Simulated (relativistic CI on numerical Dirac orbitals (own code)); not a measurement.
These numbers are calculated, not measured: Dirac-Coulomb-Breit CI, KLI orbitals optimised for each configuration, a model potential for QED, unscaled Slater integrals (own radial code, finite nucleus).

Configuration list (outside the closed core [Ar] 3d10): 4s²4p⁶4d¹⁰, 4s²4p⁶4d⁹4f, 4s²4p⁵4d¹⁰4f, 4s²4p⁶4d⁹5s, 4s4p⁶4d¹⁰4f, 4s²4p⁶4d⁹5p, 4s²4p⁶4d⁹5d, 4s²4p⁵4d¹⁰5s, 4s²4p⁶4d⁹5f, 4s²4p⁶4d⁹5g, 4s²4p⁵4d¹⁰5p, 4s²4p⁶4d⁹6s, 4s²4p⁵4d¹⁰5d, 4s²4p⁶4d⁹6p, 4s4p⁶4d¹⁰5s, 4s²4p⁵4d¹⁰5f, 4s²4p⁶4d⁹6d, 4p⁶4d¹⁰4f², 4p⁶4d⁹4f³, 4p⁵4d¹⁰4f³, 4p⁶4d⁹4f²5s, 4p⁶4d⁹4f²5p, 4p⁶4d⁹4f²5d. Double excitations out of closed p, d and f shells are left out; levels of such configurations are missing from the list, as are those of other unlisted configurations, and high levels can miss mixing partners. These lack a partner that the ground configuration has and come out too high: 4s²4p⁵4d¹⁰5s, 4s²4p⁶4d⁹5f, 4s²4p⁶4d⁹5g, 4s²4p⁵4d¹⁰5p, 4s²4p⁶4d⁹6s.

At this charge energies of transitions that change n are usually good to better than 1 %, and those within a shell (Δn = 0) to a few per cent.

Outline of the computed level scheme of Ts LXXII. Lowest level of each configuration: 4s²4p⁶4d¹⁰ ¹S0 at 0.00 eV; 4s²4p⁶4d⁹4f ³P°0 at 401.37 eV; 4s²4p⁵4d¹⁰4f ³D1 at 983.54 eV; 4s²4p⁶4d⁹5s ³D3 at 1331.96 eV; 4s²4p⁶4d⁹5p ³P°2 at 1453.19 eV; 4s²4p⁵4d¹⁰5s ³P°2 at 1904.12 eV; 4s²4p⁵4d¹⁰5p ³P1 at 2025.11 eV.

Some strong electric-dipole decays among the lowest 45 levels: 4s²4p⁵4d¹⁰5s ¹P°1 → 4s²4p⁶4d¹⁰ ¹S0 (8.0e+13 s⁻¹); 4s²4p⁶4d⁹5p ³D°1 → 4s²4p⁶4d¹⁰ ¹S0 (2.9e+13 s⁻¹); 4s²4p⁶4d⁹4f ¹P°1 → 4s²4p⁶4d¹⁰ ¹S0 (1.6e+13 s⁻¹); 4s²4p⁶4d⁹5p ¹P°1 → 4s²4p⁶4d⁹5s ¹D2 (1.5e+13 s⁻¹); 4s²4p⁶4d⁹5p ³F°4 → 4s²4p⁶4d⁹5s ³D3 (9.4e+12 s⁻¹); 4s²4p⁶4d⁹5p ¹D°2 → 4s²4p⁶4d⁹5s ¹D2 (8.0e+12 s⁻¹); 4s²4p⁶4d⁹5p ³D°3 → 4s²4p⁶4d⁹5s ³D3 (5.5e+12 s⁻¹); 4s²4p⁵4d¹⁰4f ³G4 → 4s²4p⁶4d⁹4f ³H°5 (5.2e+12 s⁻¹).

LS names give the leading component of a level, which can be under half, so a name can repeat, a term be missing and a line seem to break the LS rules.

Cost: the run behind this took 3.9 s of wall time on one thread of AMD EPYC 7B13 (Zen 3). The host was shared with other jobs, which can slow a run.
